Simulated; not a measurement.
Stretching the In1–H2 bond in H6InN (SMILES N.[InH3]) (multiplicity 1 held, fragments rigid). Energies count from the point at 1.741 Å.
Geometry at that point (charge 0, multiplicity 1):
| atom | x (Å) | y (Å) | z (Å) |
|---|---|---|---|
| In | -0.3196 | -0.0495 | 0.2361 |
| H | 0.5399 | -0.8025 | 1.5501 |
| H | -0.7235 | 1.6402 | 0.3527 |
| H | -1.2110 | -1.0539 | -0.8723 |
| N | 1.6192 | 0.2510 | -1.1964 |
| H | 1.3560 | 0.6955 | -2.0691 |
| H | 2.0478 | -0.6421 | -1.4135 |
| H | 2.3147 | 0.8332 | -0.7427 |

Restricted levels (R-, RO-) in cc, def2 and unpolarised 6-31G sets keep to the state of the molecule at rest. U- levels take the lowest unrestricted solution at each point, which mixes spins at long bonds. Levels need not reach the same state.

Frozen-core correlation. Filled d and f shells under p-block atoms count as core.

Programs: an electronic-structure code.  In def2 rows elements past Kr take small-core potentials, without spin–orbit coupling.

Q: One of these levels gives 76.53 kcal/mol for the energy at R = 5.572 Å. Name it.
A) U-HF/def2-TZVPP
B) U-B3LYP/def2-TZVPP
C) R-SCS-MP2/def2-TZVPP

A: B, U-B3LYP/def2-TZVPP. The others give 58.40 (U-HF/def2-TZVPP), 105.62 (R-SCS-MP2/def2-TZVPP)

Doubts at one or more of the structures used: a spin-contaminated determinant (U-HF/def2-TZVPP, U-B3LYP/def2-TZVPP); a restricted determinant that unrestricted orbitals would lower (R-SCS-MP2/def2-TZVPP).
